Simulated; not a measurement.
Reactions of `C=CN[SiH2]C`.

Calculated with an electronic-structure code (gas phase, PBE0-D4/def2-TZVP geometries, no zero-point term in ΔE). CCSD(T)/CBS is the MP2 limit (def2-TZVPP, def2-QZVPP) plus CCSD(T) − MP2 in def2-TZVPP, frozen cores. This one scheme is used for every species, atoms too. DFT in def2-TZVPP. No spin–orbit coupling; open shells (•) take unrestricted orbitals. Spin–orbit coupling would lower the free atoms: a little for C, Si. For Ti outer-core shells are correlated without core-valence functions, so the limit isn't a true one: a few kJ/mol of doubt a bond, and 10 to 20 or more in all where bonds break to atoms. Scalar relativity is left out up to krypton. Each species was taken in one conformer, which may not be the lowest.

```json
{"reaction": "`C=CN[SiH2]C` → 3 C• + 9 H• + N• + Si•", "PBE-D4 (kcal/mol)": "1285.3"}
{"reaction": "`C=CN[SiH2]C` + `[OH][Ti]([OH])([OH])[Cl]` → `C=CN[SiH2]Cl` + `[CH3][Ti]([OH])([OH])[OH]`", "PBE-D4 (kcal/mol)": "20.2"}
{"reaction": "`C=CN[SiH2]C` + `CNN` → `CNNC` + `C=CN[SiH3]`", "PBE-D4 (kcal/mol)": "17.0"}
{"reaction": "`C=CN[SiH2]C` + `CCB(F)S` → `C[SiH2]B(F)S` + `C=CNCC`", "PBE-D4 (kcal/mol)": "28.8"}
{"reaction": "`C=CN[SiH2]C` + HCl → `C=CN[SiH2]Cl` + CH₄", "PBE-D4 (kcal/mol)": "-26.5"}
{"reaction": "`C=CN[SiH2]C` + `[AlH3]` → `C=CN[SiH2][AlH2]` + CH₄", "PBE-D4 (kcal/mol)": "-19.5"}
{"reaction": "`C=CN[SiH2]C` → `C/C([SiH3])=C\\N`", "PBE-D4 (kcal/mol)": "16.3"}
{"reaction": "`C=CN[SiH2]C` + `BN(B)C` → `BN(B)CC=C` + `C[SiH2]N`", "PBE-D4 (kcal/mol)": "-0.6"}
{"reaction": "`C=CN[SiH2]C` + H₂S → `C=CN[SiH2]S` + CH₄", "PBE-D4 (kcal/mol)": "-17.7"}
{"reaction": "`C=CN[SiH2]C` + `[AlH2][BH]Cl` → `C=CN[SiH2][AlH2]` + `CBCl`", "PBE-D4 (kcal/mol)": "-26.3"}
```

(1) Give the CCSD(T)/CBS values in the same order. (Estimate.)

Largest T1 diagnostic: 0.024, for `[OH][Ti]([OH])([OH])[Cl]`.

Answers

(1) The calculation gave: 1263.8, 16.6, 17.6, 33.3, -27.1, -13.0, 19.1, -3.6, -16.9, -20.9 kcal/mol.

Wall-clock times of runs on species here (2 to 15 atoms): PBE0-D4/def2-TZVPP single point (22 runs), 0.2 to 3.9 s each on 2 to 4 threads, plus one NVIDIA H100 GPU for 2 of the runs; PBE0-D4/def2-TZVP vibrational analysis (18 runs), 1.5 s to 3.9 min each on 2 to 4 threads, plus one NVIDIA H100 GPU for one of the runs. They ran on various AMD EPYC, Arm Neoverse and Intel Xeon processors (where recorded). Some hosts and some GPUs were shared with other jobs. The program was a development build.
